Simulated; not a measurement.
Values are calculated unless marked as measured or tabulated.
Task: The thorium ion Th+, configuration [Rn] 6d2 7s1 (not the ground configuration). Level of theory: non-relativistic Kohn-Sham, PBE, spin-unpolarised, spherical densities, point nucleus; relativity is left out, which matters for an element this heavy (a radial shooting solver on a logarithmic mesh with Libxc functionals). Some entries of the table are withheld. Estimate them.

orbital  occ.  eigenvalue (eV)  r(max) (bohr)  <1/r> (bohr^-1)
1s          2        -95969.14        0.01116            89.44
2s          2        -16567.42        0.06041            21.18
2p          6        -16015.26        0.04676            21.23
3s          2              (1)         0.1635              (2)
3p          6        -3877.076         0.1533            8.285
3d         10        -3375.614         0.1196            8.233
4s          2        -1035.874         0.3579            3.747
4p          6        -913.1677         0.3548            3.669
4d         10        -684.8366         0.3428            3.514
4f         14              (3)         0.2929            3.265
5s          2        -231.3061         0.7433            1.719
5p          6        -184.7973         0.7683            1.629
5d         10        -104.1614         0.8323            1.428
6s          2         -41.6597          1.591           0.7462
6p          6         -28.4694          1.741           0.6633
6d          2          -9.9048          2.265           0.4646
7s          1              (4)            (5)           0.2922
7p          0          -5.4467          4.562           0.2405

Result: 
(1) 3s eigenvalue (eV): -4145.565
(2) 3s <1/r> (bohr^-1): 8.322
(3) 4f eigenvalue (eV): -369.8286
(4) 7s eigenvalue (eV): -8.0396
(5) 7s r(max) (bohr): 3.824

The run behind this took 0.16 s of wall time on one thread (processor not recorded).
